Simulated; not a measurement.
Values are calculated unless marked as measured or tabulated.
Problem. Mt0.5+, configuration [Rn] 5f14 6d7 7s1.5 (fractional occupations, a model configuration). Code: a radial shooting solver on a logarithmic mesh with Libxc functionals. Model: Dirac Kohn-Sham, PBE, spin-unpolarised, spherical densities, finite nucleus; open shells are shared between the two j in proportion to 2j + 1; Fermi nuclear charge, rms radius 6.02 fm (estimated from 0.836 A^(1/3) + 0.57 fm). Some entries of the table are withheld. Estimate them.

orbital  occ.  eigenvalue (eV)  <r^2> (bohr^2)  r(max) (bohr)
1s1/2       2        -177785.9       0.0001552       0.005677
2s1/2       2        -35640.58        0.002214        0.03651
2p1/2       2        -34686.86        0.001442        0.02424
2p3/2       4        -25390.91        0.002591        0.03572
3s1/2       2        -9471.083         0.01456         0.1047
3p1/2       2        -9006.559         0.01276        0.09546
3p3/2       4        -6773.583         0.01873         0.1178
3d3/2       4        -6042.825         0.01375        0.08923
3d5/2       6        -5648.037         0.01528        0.09476
4s1/2       2        -2659.131         0.06565         0.2319
4p1/2       2        -2433.722         0.06387         0.2262
4p3/2       4        -1804.841         0.08822         0.2673
4d3/2       4        -1452.542         0.08420         0.2533
4d5/2       6        -1348.002         0.09123         0.2641
4f5/2       6        -884.8343         0.07904         0.2168
4f7/2       8        -854.4452         0.08216         0.2214
5s1/2       2        -668.0408          0.2573         0.4640
5p1/2       2        -569.0329          0.2684         0.4693
5p3/2       4        -393.4469          0.3687         0.5476
5d3/2       4        -248.9160             (1)         0.5690
5d5/2       6        -223.6720             (2)         0.5917
6s1/2       2              (3)           1.121         0.9348
6p1/2       2         -81.2724             (4)         0.9883
5f5/2       6         -56.1110          0.6910         0.6492
5f7/2       8         -51.1981          0.7275         0.6625
6p3/2       4         -47.8573             (5)          1.190
7s1/2     1.5         -11.8247           7.790          2.257
6d3/2     2.8         -11.3283           4.039          1.482
6d5/2     4.2          -9.0620           4.803          1.581

Solution. 
(1) 5d3/2 <r^2> (bohr^2): 0.4232
(2) 5d5/2 <r^2> (bohr^2): 0.4602
(3) 6s1/2 eigenvalue (eV): -115.1322
(4) 6p1/2 <r^2> (bohr^2): 1.310
(5) 6p3/2 <r^2> (bohr^2): 1.982

Run time: the calculation behind this took 0.18 s of wall time on one thread (processor not recorded).
